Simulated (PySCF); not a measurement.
What happened in this job?

A core-ionisation job on C3H4GeO, SMILES `C#[C][GeH2][CH]=O`. Computed with delta-SCF UKS HF, pcX-2 on the ionised atom, pcseg-1 elsewhere, spin-free X2C (PySCF 2.14.0).

Driver input (Å, PBE0-D3(BJ)/def2-SVP geometry):

```
{"job": {"kind": "xps", "xc": "HF"}, "charge": 0, "multiplicity": 1}
C      2.4843    -0.4424     0.1639
C      1.3956     0.0649    -0.0291
Ge    -0.3473     0.7748    -0.2884
C     -1.6812    -0.6351     0.2136
O     -2.8372    -0.5297    -0.0891
H      3.4519    -0.8820     0.3312
H     -0.5438     1.9928     0.6266
H     -0.5546     1.1637    -1.7570
H     -1.3097    -1.5239     0.7945
```

Output:

```
ground state, core basis on atom 0 (C), 134 functions
  cycle   1  E = -2282.94837302  |g| = 7.10e-01
  cycle   2  E = -2283.02092590  |g| = 5.82e-01
  cycle   3  E = -2283.08430369  |g| = 6.93e-02
  cycle   4  E = -2283.08656368  |g| = 2.55e-02
  cycle   5  E = -2283.08684840  |g| = 1.10e-02
  cycle   6  E = -2283.08690951  |g| = 5.95e-03
  cycle   7  E = -2283.08693002  |g| = 2.17e-03
  cycle   8  E = -2283.08693261  |g| = 4.36e-04
  E(ground) = -2283.08693261 Eh
hole in C 1s of atom 0
  cycle   1  E = -2271.82491594  |g| = 1.49e+00
  cycle   2  E = -2272.06423109  |g| = 9.70e-01
  cycle   3  E = -2272.37648023  |g| = 2.10e-01
  cycle   4  E = -2272.39581391  |g| = 5.80e-02
  cycle   5  E = -2272.39838620  |g| = 2.85e-02
  ... (3 cycles left out)
  cycle   9  E = -2272.41063746  |g| = 1.13e-02
  cycle  10  E = -2272.41066672  |g| = 7.00e-03
  cycle  11  E = -2272.41087655  |g| = 9.09e-04
  cycle  12  E = -2272.41087614  |g| = 8.02e-04
  cycle  13  E = -2272.41087874  |g| = 2.99e-04
  E(ion) = -2272.41087874 Eh   <S^2> = 1.2237   hole on atom = 1.000   binding energy = 290.510 eV
ground state, core basis on atom 1 (C), 134 functions
  cycle   1  E = -2283.09003486  |g| = 2.83e-02
  cycle   2  E = -2283.09011944  |g| = 9.29e-03
  cycle   3  E = -2283.09013399  |g| = 5.95e-03
  cycle   4  E = -2283.09014239  |g| = 3.56e-04
  E(ground) = -2283.09014239 Eh
hole in C 1s of atom 1
  cycle   1  E = -2271.84301268  |g| = 1.49e+00
  cycle   2  E = -2272.04298486  |g| = 1.01e+00
  cycle   3  E = -2272.38889011  |g| = 2.28e-01
  cycle   4  E = -2272.41126645  |g| = 5.22e-02
  cycle   5  E = -2272.41354359  |g| = 2.77e-02
  ... (3 cycles left out)
  cycle   9  E = -2272.42615233  |g| = 1.51e-02
  cycle  10  E = -2272.42610034  |g| = 1.14e-02
  cycle  11  E = -2272.42677336  |g| = 1.90e-03
  cycle  12  E = -2272.42679090  |g| = 6.22e-04
  cycle  13  E = -2272.42679212  |g| = 2.61e-04
  E(ion) = -2272.42679212 Eh   <S^2> = 1.2496   hole on atom = 1.000   binding energy = 290.165 eV
ground state, core basis on atom 3 (C), 134 functions
  cycle   1  E = -2283.09153996  |g| = 3.77e-02
  cycle   2  E = -2283.09177792  |g| = 1.27e-02
  cycle   3  E = -2283.09180765  |g| = 6.72e-03
  cycle   4  E = -2283.09181839  |g| = 1.06e-03
  cycle   5  E = -2283.09181892  |g| = 4.18e-04
  E(ground) = -2283.09181892 Eh
hole in C 1s of atom 3
  cycle   1  E = -2271.74617099  |g| = 1.48e+00
  cycle   2  E = -2272.01024770  |g| = 9.50e-01
  cycle   3  E = -2272.28023258  |g| = 2.38e-01
  cycle   4  E = -2272.30118086  |g| = 7.05e-02
  cycle   5  E = -2272.30419985  |g| = 2.99e-02
  ... (40 cycles left out)
  cycle  46  E = -2272.29479455  |g| = 9.19e-03
  cycle  47  E = -2272.29677822  |g| = 7.00e-03
  cycle  48  E = -2272.29600810  |g| = 5.79e-03
  cycle  49  E = -2272.29582726  |g| = 5.86e-03
  cycle  50  E = -2272.29581538  |g| = 5.88e-03
hole again with damping 0.5
  cycle   1  E = -2271.74617099  |g| = 1.48e+00
  cycle   2  E = -2272.01024770  |g| = 9.50e-01
  cycle   3  E = -2272.29552972  |g| = 1.17e-01
  cycle   4  E = -2272.30074967  |g| = 5.54e-02
  cycle   5  E = -2272.30242173  |g| = 3.86e-02
  ... (70 cycles left out)
  cycle  76  E = -2272.29621345  |g| = 5.91e-03
  cycle  77  E = -2272.29648000  |g| = 6.36e-03
  cycle  78  E = -2272.29585783  |g| = 5.85e-03
  cycle  79  E = -2272.29563323  |g| = 6.16e-03
  cycle  80  E = -2272.29336561  |g| = 1.53e-02
hole again, all orbitals by overlap
  cycle   1  E = -2271.74617099  |g| = 1.48e+00
  cycle   2  E = -2272.01024770  |g| = 9.50e-01
  cycle   3  E = -2272.29552972  |g| = 1.17e-01
  cycle   4  E = -2272.30074967  |g| = 5.54e-02
  cycle   5  E = -2272.30242173  |g| = 3.86e-02
  ... (70 cycles left out)
  cycle  76  E = -2272.29621345  |g| = 5.91e-03
  cycle  77  E = -2272.29648000  |g| = 6.36e-03
  cycle  78  E = -2272.29585783  |g| = 5.85e-03
  cycle  79  E = -2272.29563323  |g| = 6.16e-03
  cycle  80  E = -2272.29336561  |g| = 1.53e-02
  E(ion) = -2272.29336561 Eh   <S^2> = 0.9955   hole on atom = 1.000   binding energy = 293.841 eV
ground state, core basis on atom 4 (O), 134 functions
  cycle   1  E = -2283.11389239  |g| = 3.65e-02
  cycle   2  E = -2283.11399841  |g| = 1.52e-02
  cycle   3  E = -2283.11403046  |g| = 6.82e-03
  cycle   4  E = -2283.11403875  |g| = 5.55e-04
  cycle   5  E = -2283.11403890  |g| = 2.93e-04
  E(ground) = -2283.11403890 Eh
hole in O 1s of atom 4
  cycle   1  E = -2262.51874454  |g| = 2.19e+00
  cycle   2  E = -2263.03068934  |g| = 1.22e+00
  cycle   3  E = -2263.34808187  |g| = 1.18e-01
  cycle   4  E = -2263.35351279  |g| = 3.29e-02
  cycle   5  E = -2263.35428188  |g| = 1.68e-02
  cycle   6  E = -2263.35462075  |g| = 8.70e-03
  cycle   7  E = -2263.35469168  |g| = 3.70e-03
  cycle   8  E = -2263.35471575  |g| = 1.75e-03
  cycle   9  E = -2263.35472263  |g| = 5.14e-04
  cycle  10  E = -2263.35472320  |g| = 1.56e-04
  E(ion) = -2263.35472320 Eh   <S^2> = 0.7753   hole on atom = 1.000   binding energy = 537.678 eV
```

The program numbers atoms from 0.

Which binding energies of this run can't be used, and why?

1 of 4 holes failed. The driver asks that ground and ion SCF both reach |g| < 5e-4 and that the core orbital is emptied to over 0.9. Failed: C1s on atom 3 (core orbital emptied to 1.000, ⟨S²⟩ = 0.996, so the hole stayed but an SCF missed its threshold). Passed: C1s on atom 0, C1s on atom 1, O1s on atom 4.

How can it be mended?

Discard what failed. Damping and filling all orbitals by overlap were tried in this run and didn't help; a first stage with the core hole frozen, a second-order or squared-gradient solver, or a restricted open-shell scheme is left to try.

Time: 56 s; peak memory 0.50 GiB. Hardware: one thread of an Arm Neoverse V1, no GPU, shared host.
